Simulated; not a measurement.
Eu2+, configuration [Xe] 4f7. All-electron calculation, scalar-relativistic Kohn-Sham, SOGGA, spin-unpolarised, spherical densities, point nucleus. Program: a radial shooting solver on a logarithmic mesh with Libxc functionals.

Local quantities along the radius. ELF = 1/(1 + alpha^2) is the electron localisation function; alpha = (tau - tau_W)/tau_unif compares the Pauli kinetic energy density with that of the uniform gas. tau is taken from the large components.

```
   r/bohr * ELF (the largest magnitude, 0.999, reaches the edge; | marks zero)
 0.001698 |                                                      *
 0.001977 |                                                      *
 0.002302 |                                                      *
 0.002658 |                                                      *
 0.003095 |                                                      *
 0.003603 |                                                      *
 0.004194 |                                                      *
 0.004883 |                                                      *
 0.005684 |                                                      *
 0.006617 |                                                      *
 0.007703 |                                                      *
 0.008968 |                                                      *
  0.01044 |                                                     *
  0.01215 |                                                    *
  0.01415 |                                                   *
  0.01647 |                                               *
  0.01918 |                                         *
  0.02232 |                                *
  0.02599 |                       *
  0.03001 |                  *
  0.03494 |                 *
  0.04068 |                     *
  0.04736 |                             *
  0.05513 |                                    *
  0.06418 |                                        *
  0.07471 |                                       *
  0.08698 |                                  *
   0.1013 |                         *
   0.1179 |                  *
   0.1372 |                   *
   0.1598 |                            *
    0.186 |                                    *
   0.2165 |                                        *
   0.2521 |                                     *
   0.2934 |                        *
   0.3389 |            *
   0.3945 |              *
   0.4593 |                            *
   0.5347 |                                      *
   0.6225 |                                      *
   0.7246 |                                *
   0.8436 |                      *
   0.9821 |                *
    1.143 |                  *
    1.331 |                           *
    1.549 |                                 *
    1.804 |                                  *
      2.1 |                            *
    2.445 |                 *
    2.846 |      *
    3.313 |*
    3.826 *
    4.455 *
    5.186 *
    6.037 *
```

On this mesh the ELF has minima near r = 0.035, 0.12, 0.34, 0.98 bohr, which separate the shells, and maxima near 0.064 (0.74), 0.22 (0.75), 0.62 (0.72), 1.8 (0.63).

Cost: the calculation behind this took 0.14 s on one thread (processor not recorded).
